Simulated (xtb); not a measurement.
xtb input:

```bash
xtb mol.xyz --gfn 1 --opt tight --chrg 0 --uhf 2
```
mol.xyz:
```
3

Si     0.00296417    -0.00425740     0.93626949
Br     1.06311508    -1.61260081    -0.19795821
Br    -1.06430074     1.61430377    -0.17654958
```

Question: Which total energy does the run end on?

Answer: -9.55459 Eh (GFN1-xTB).
